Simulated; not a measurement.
## What each rung costs, and what it gives

The pair of F⁻ (SMILES [F-], atom 1) and C$_{3}$H$_{6}$ (SMILES C1CC1, atoms 2–10), both closed shells, in one local arrangement (a lower one may exist), relaxed at PBE0-D4/def2-TZVPD:

```json
{"atom": "F1", "x (Å)": "-0.2101", "y (Å)": "0.2556", "z (Å)": "-2.5407"}
{"atom": "C2", "x (Å)": "0.8306", "y (Å)": "0.2824", "z (Å)": "0.2652"}
{"atom": "C3", "x (Å)": "-0.6439", "y (Å)": "0.5085", "z (Å)": "0.4062"}
{"atom": "C4", "x (Å)": "-0.1130", "y (Å)": "-0.8809", "z (Å)": "0.2245"}
{"atom": "H5", "x (Å)": "1.2331", "y (Å)": "0.5627", "z (Å)": "-0.7021"}
{"atom": "H6", "x (Å)": "1.4618", "y (Å)": "0.4089", "z (Å)": "1.1409"}
{"atom": "H7", "x (Å)": "-1.1163", "y (Å)": "0.9222", "z (Å)": "-0.4782"}
{"atom": "H8", "x (Å)": "-1.0352", "y (Å)": "0.7921", "z (Å)": "1.3796"}
{"atom": "H9", "x (Å)": "-0.1360", "y (Å)": "-1.5609", "z (Å)": "1.0719"}
{"atom": "H10", "x (Å)": "-0.2712", "y (Å)": "-1.2906", "z (Å)": "-0.7672"}
```

Interaction energies are counterpoise-corrected; the time is that of the whole pair.

Program: an electronic-structure code. Basis: as named in each row. Cores are frozen in the correlated methods. B3LYP uses VWN-RPA correlation. Extrapolation: Hartree–Fock as exp(−7.88 √X), correlation as X^−2.97.

Times are rough, for one single point on 4 threads of a shared host (Intel Xeon Platinum 8488C).

The estimate by CCSD(T) at an estimated basis limit (MP2 extrapolated from triple and quadruple zeta, plus CCSD(T) − MP2 in triple zeta) is -11.74 kcal/mol.

```json
{"method": "HF", "basis": "STO-3G", "time (s)": "under 1", "interaction energy (kcal/mol)": "10.18", "method less estimate": "21.92"}
{"method": "SPW92", "basis": "def2-SVP", "time (s)": "under 1", "interaction energy (kcal/mol)": "-15.51", "method less estimate": "-3.78"}
{"method": "B3LYP-D4", "basis": "6-31G", "time (s)": "under 1", "interaction energy (kcal/mol)": "-11.06", "method less estimate": "0.68"}
{"method": "PBE-D4", "basis": "def2-SVP", "time (s)": "under 1", "interaction energy (kcal/mol)": "-11.52", "method less estimate": "0.22"}
{"method": "PBE0-D4", "basis": "def2-SVP", "time (s)": "under 1", "interaction energy (kcal/mol)": "-11.28", "method less estimate": "0.46"}
{"method": "PBE-D4", "basis": "def2-TZVPPD", "time (s)": "1", "interaction energy (kcal/mol)": "-11.90", "method less estimate": "-0.16"}
{"method": "revPBE-D4", "basis": "def2-TZVPPD", "time (s)": "1", "interaction energy (kcal/mol)": "-11.36", "method less estimate": "0.37"}
{"method": "BLYP-D4", "basis": "def2-TZVPPD", "time (s)": "1", "interaction energy (kcal/mol)": "-11.13", "method less estimate": "0.61"}
{"method": "wB97M-V", "basis": "def2-SVP", "time (s)": "2", "interaction energy (kcal/mol)": "-10.13", "method less estimate": "1.60"}
{"method": "PBE0-D4", "basis": "def2-TZVPPD", "time (s)": "2", "interaction energy (kcal/mol)": "-11.82", "method less estimate": "-0.09"}
{"method": "B3LYP-D4", "basis": "def2-TZVPPD", "time (s)": "2", "interaction energy (kcal/mol)": "-11.45", "method less estimate": "0.29"}
{"method": "HSE06-D4", "basis": "def2-TZVPPD", "time (s)": "2", "interaction energy (kcal/mol)": "-11.81", "method less estimate": "-0.07"}
{"method": "CCSD(T)", "basis": "def2-SVP", "time (s)": "2", "interaction energy (kcal/mol)": "-7.60", "method less estimate": "4.14"}
{"method": "PBE-D4", "basis": "STO-3G", "time (s)": "2", "interaction energy (kcal/mol)": "26.11", "method less estimate": "37.85"}
{"method": "r2SCAN-D4", "basis": "def2-TZVPPD", "time (s)": "2", "interaction energy (kcal/mol)": "-12.62", "method less estimate": "-0.89"}
{"method": "B2PLYP", "basis": "def2-TZVPPD", "time (s)": "4", "interaction energy (kcal/mol)": "-10.31", "method less estimate": "1.42"}
{"method": "wB97X-V", "basis": "def2-TZVPPD", "time (s)": "4", "interaction energy (kcal/mol)": "-11.44", "method less estimate": "0.29"}
{"method": "B97M-V", "basis": "def2-TZVPPD", "time (s)": "4", "interaction energy (kcal/mol)": "-12.36", "method less estimate": "-0.62"}
{"method": "wB97M-V", "basis": "def2-TZVPPD", "time (s)": "4", "interaction energy (kcal/mol)": "-11.81", "method less estimate": "-0.07"}
{"method": "MP2", "basis": "def2-QZVPPD", "time (s)": "15", "interaction energy (kcal/mol)": "-11.03", "method less estimate": "0.70"}
{"method": "CCSD(T)", "basis": "def2-TZVPPD", "time (s)": "67", "interaction energy (kcal/mol)": "-11.12", "method less estimate": "0.61"}
```

T1 diagnostic: at most 0.023.
